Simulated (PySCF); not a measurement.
Species: C3H4F2O2.
Z-matrix (Å and degrees, GFN2-xTB geometry), rows numbered from 1:
```
C 
O   1  1.4246
C   2  1.3507  1  113.93
O   3  1.4405  2  117.98  1   -79.11
C   4  1.3444  3   63.09  2  -108.05
F   5  1.3286  3  122.56  4  -107.93
F   5  1.3374  3  121.09  4   107.07
H   1  1.0920  2  110.49  3    61.83
H   1  1.0866  2  105.63  3  -179.06
H   1  1.0937  2  110.63  3   -59.82
H   3  1.0912  2  117.52  1    60.58
```

Method used: TDDFT B3LYP/def2-SVPD, vertical, gas phase, core orbitals frozen in the response in PySCF.

Kohn–Sham orbitals with the atoms that hold most of them (Löwdin shares over 4%, at most four atoms; ? is withheld):

| orbital | ε (eV) | atoms |
| --- | --- | --- |
| LUMO+2 | 1.02 | O4 20%, C5 13%, O2 12%, F6 11% |
| LUMO+1 | 0.88 | O2 14%, H11 13%, C3 12%, C1 10% |
| LUMO | 0.24 | C1 28%, C3 12%, H10 11%, H11 9% |
| HOMO | -8.68 | ? |
| HOMO-1 | -8.94 | ? |
| HOMO-2 | -9.71 | O4 57%, C3 9%, F7 8%, O2 7% |
| HOMO-3 | -10.65 | O2 29%, C1 21%, O4 14%, H9 10% |

(1) Give the leading atoms of the HOMO-1.

(2) Which atoms hold the HOMO, and with what shares?

(3) How does S1 compare with the orbital gap of 8.93 eV?

(4) Give energy, strength and leading configuration of S1, S2, S3 and S8, and follow the Löwdin shares of the leading atoms from the occupied to the empty orbital.

Results:

(1) O2 (bonded to 2 C) 31%; C3 (bonded to C, 2 O and H) 17%; O4 (bonded to 2 C) 13%; C5 (bonded to C, 2 F and O) 10%. By element: oxygen 45%, carbon 27% or more.

(2) O2 (bonded to 2 C) 46%; O4 (bonded to 2 C) 18%; C1 (bonded to O and 3 H) 10%; C3 (bonded to C, 2 O and H) 7%. By element: oxygen 64%, carbon 17% or more.

(3) S1 is at 7.94 eV (f = 0.011), 0.99 eV below the gap, made of HOMO→LUMO (95%). 

(4) 
- S1 (7.94 eV, f 0.011), HOMO→LUMO (95%): O2 46% → at most 10%, O4 18% → at most 10%, C1 10% → 28%, C3 7% → 12%
- S2 (8.25 eV, f 0.037), HOMO-1→LUMO (92%): O2 31% → at most 10%, C3 17% → 12%, C1 at most 11% → 28%
- S3 (8.53 eV, f 0.021), HOMO→LUMO+1 (81%): O2 46% → 14%, O4 18% → at most 10%, H11 at most 8% → 13%
- S8 (9.10 eV, f 0.0053), HOMO-2→LUMO (73%): O4 57% → at most 10%, C3 9% → 12%, C1 at most 7% → 28%

One conformer stands for the species.

Time and hardware: the TDDFT B3LYP/def2-SVPD run behind this (11 atoms in its input) needed 26 s (wall time) on one thread (processor not recorded).
